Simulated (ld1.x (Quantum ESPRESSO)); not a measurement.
## Pseudopotential generation for Pm: PAW, PBE, scalar-relativistic.

Pm (Z = 61), PAW, made with ld1.x (Quantum ESPRESSO) 7.5 (PBE, scalar-relativistic). Core [Kr], reference 4d10 4f4 5s2 5p6 5d0 6s0 6p0 (charge +3). Waves: 5s (bound): rcut 1.90, rcutus 2.10 bohr; 6s (bound, empty): rcut 1.90, rcutus 2.10 bohr; 5p (bound): rcut 2.05, rcutus 2.25 bohr; 6p (bound, empty): rcut 2.05, rcutus 2.25 bohr; 4d (bound): rcut 0.90, rcutus 1.00 bohr; 5d (bound, empty): rcut 0.90, rcutus 1.00 bohr; 4f (bound): rcut 0.85, rcutus 1.00 bohr; 4f channel at -1.4 Ry: rcut 0.85, rcutus 1.00 bohr. Local part: all-electron potential smoothed inside 2.10 bohr (lloc = -1). Core correction: Bessel-smoothed model core inside 0.50 bohr. Augmentation charge: PSQ, inside the norm-conserving radii.

All-electron outer shells of the reference configuration (PBE, scalar-relativistic, ld1.x):

```tsv
shell	level (eV)	outermost node (bohr)	outermost maximum (bohr)
4s	-348.68	0.31	0.55
4p	-267.83	0.31	0.58
4d	-153.60	0.29	0.60
5s	-69.27	0.70	1.27
5p	-49.04	0.75	1.44
4f	-31.65	–	0.62
5d	-24.30	0.85	1.89
6s	-21.64	1.65	3.01
6p	-16.66	1.91	3.50
```

Question: Does the generator finish with these settings?

Answer: Yes, a potential is produced and its reference levels are reproduced.

Question: Estimate the cutoffs (Ry, on a coarse ladder) from which the occupation-weighted sum of valence levels, in a spherical-Bessel basis at the reference potential, stays within 10 and 1 mRy of its value at 400 Ry.

Answer: 200 Ry and 300 Ry.

Question: Does the potential have ghost states?

Answer: No extra level below or beside the all-electron valence levels (s, p, d, f tested).

Question: Is the overlap operator S = 1 + Σ q|β⟩⟨β| positive definite (Bessel basis up to 400 Ry)?

Answer: Barely: its lowest eigenvalue is 0.024 (p channel).

Test run stopped at test 1 of 7 (negative rho).

The calculation behind this took 1.2 s of wall time on one thread (processor not recorded).
